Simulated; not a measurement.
Reactions of C3H7NSi (`C#CN(C)[SiH3]`).

Isolated molecules relaxed with PBE0-D4/def2-TZVP; ΔE leaves out vibrations. CCSD(T)/CBS is the MP2 limit (def2-TZVPP, def2-QZVPP) plus CCSD(T) − MP2 in def2-TZVPP, frozen cores. This one scheme is used for every species. Triplets are unrestricted, without spin–orbit coupling. def2 core potentials past Kr. For In, Sn outer-core shells are correlated without core-valence functions, which leaves a few kJ/mol of doubt a bond. One conformer a species, not always the lowest.

Task: Order these by ΔE at CCSD(T)/CBS, lowest first. (An estimate is asked.)
A. `C#CN(C)[SiH3]` + `CN[SiH2]Cl` → `CN([SiH3])[SiH2]Cl` + `C#CNC`
B. `C#CN(C)[SiH3]` + `[BH2][SnH2][SiH3]` → `[BH2][SnH2][SiH2][SiH3]` + `C#CNC`
C. `C#CN(C)[SiH3]` → `C#C[SiH2]CN`
D. `C#CN(C)[SiH3]` → `C#CN[SiH3]` + `[CH2]` (triplet)
E. `C#CN(C)[SiH3]` + `O[SiH](Cl)Cl` → `[SiH3]O[SiH](Cl)Cl` + `C#CNC`
F. `C#CN(C)[SiH3]` → `NC1=C[SiH2]C1`
G. `C#CN(C)[SiH3]` → `C#CNC` + `[SiH2]`
H. `C#CN(C)[SiH3]` + `[CH3][In]([OH])[Cl]` → `C[O][In]([CH3])[Cl]` + `C#CN[SiH3]`

Result: F (-1.16 eV), E (-0.57 eV), C (-0.29 eV), A (-0.03 eV), H (+0.24 eV), B (+0.40 eV), G (+2.96 eV), D (+4.20 eV).

Largest T1 diagnostic: 0.014, for `C[O][In]([CH3])[Cl]`.

Wall-clock times of runs on species here (3 to 13 atoms): PBE0-D4/def2-TZVPP single point (15 runs), 0.25 to 8.5 s each; PBE0-D4/def2-TZVP vibrational analysis (12 runs), 0.9 s to 3.2 min each. They ran on 2 to 4 threads of various AMD EPYC, Arm Neoverse and Intel Xeon processors (where recorded). Some hosts were shared, so the times are rough. The program was a development build.
